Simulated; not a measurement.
# A geometry optimisation of CBeO2Te with BLYP-D3(BJ)/def2-SVP

The starting geometry of this gas-phase singlet was optimised with GFN2-xTB; its bonds are those of `[Be]1[O][C]O[Te]1`.

```json
{"atom": "C", "x (Å)": "0.1292", "y (Å)": "0.5148", "z (Å)": "-0.9993"}
{"atom": "Be", "x (Å)": "-0.7876", "y (Å)": "-1.2388", "z (Å)": "0.1809"}
{"atom": "O", "x (Å)": "-0.9739", "y (Å)": "-0.0239", "z (Å)": "-0.6736"}
{"atom": "O", "x (Å)": "1.2084", "y (Å)": "0.0517", "z (Å)": "-0.6277"}
{"atom": "Te", "x (Å)": "1.2935", "y (Å)": "-1.7698", "z (Å)": "0.6451"}
```

**Question.** Where would you expect an optimisation with BLYP-D3(BJ)/def2-SVP to take it?

**Answer.** A bond breaks, giving a structure given below by its coordinates. Contacts that open: O4–Te5 (2.22 → 6.07 Å).

The energy falls by 1.21 eV over 23 steps:

```
step  E − E(last) (eV)
   1             1.210
   3             0.796
   6             0.676
   8             0.592
  11             0.272
  13             0.122
  16             0.038
  18             0.003
  21             0.000
  23             0.000
```

Final geometry (Å):

```yaml
atoms:
  - { symbol: C, position_ang: [0.2258, 0.7756, -1.1764] }
  - { symbol: Be, position_ang: [0.1317, -1.5235, 0.4208] }
  - { symbol: O, position_ang: [0.1857, -0.2032, -0.4964] }
  - { symbol: O, position_ang: [0.2652, 1.7340, -1.8423] }
  - { symbol: Te, position_ang: [0.0611, -3.2491, 1.6197] }
```

The end wasn't checked by frequencies. Atoms past krypton carry core potentials, without spin–orbit terms. Run with an electronic-structure code, 23 s on 2 threads of Arm Neoverse V1, on a shared host.
